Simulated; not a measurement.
Ideal-gas functions of `N[SiH]1OC1=O` at 500 K and 1 bar, from a frequency run at PBE0-D4/def2-TZVP.

Molar mass 89.13 g/mol, point group C1 (symmetry number 1), electronic degeneracy 1, moments of inertia 42.81, 189.766, 203.209 u Å². Harmonic wavenumbers (cm⁻¹, unscaled): 140, 222, 303, 363, 431, 485, 578, 695, 736, 757, 909, 969, 1072, 1576, 1940, 2274, 3622, 3722.

Use S(trans) = R[1.5 ln M + 2.5 ln T − 1.1517]; rotational temperatures θ = 24.2544 K / I; S(rot) = R[ln(√π/σ · √(T³/θAθBθC)) + 1.5]; for each mode x = 1.438777 ν̃/T, S = R[x/(eˣ − 1) − ln(1 − e⁻ˣ)] and H = RT x/(eˣ − 1); 1 cm⁻¹ = 0.0119627 kJ/mol; R = 8.31446 J/(mol·K).

Problem. By hand: the entropy, in J/(mol·K).

Solution. Translation 175.6. Rotation: θ = 0.5666, 0.1278, 0.1194 K, giving 114.5. Vibration, mode by mode: 15.93, 12.18, 9.71, 8.32, 7.04, 6.19, 4.98, 3.81, 3.47, 3.31, 2.35, 2.05, 1.62, 0.50, 0.21, 0.09, 0.00, 0.00, in all 81.8. Electronic 0.0. Sum 371.9 J/(mol·K).

Problem. By hand: H − E and G − E in kJ/mol, counted from the electronic energy.

Solution. Zero-point energy ½ × 20794 × 0.0119627 = 124.4; thermal vibration 23.2; translation, rotation and pV give 4 RT = 16.6. H − E = 164.2 kJ/mol, and G − E = 164.2 − 500 × 371.9/1000 = -21.7 kJ/mol.

Vibration gives 22 % of the entropy, 15.9 J/(mol·K) of it from the mode under 150 cm⁻¹: soft modes count most, and the harmonic formula is weakest for them. The sum counts one conformer and one mirror image; others add a mixing term.

Wall-clock times of runs on this molecule (8 atoms): PBE0-D4/def2-TZVP relaxation, 38 s; PBE0-D4/def2-TZVP vibrational analysis, 94 s. They ran on 2 threads of Intel Xeon Platinum 8488C. The hosts were shared, so the times are rough. The program was a development build.
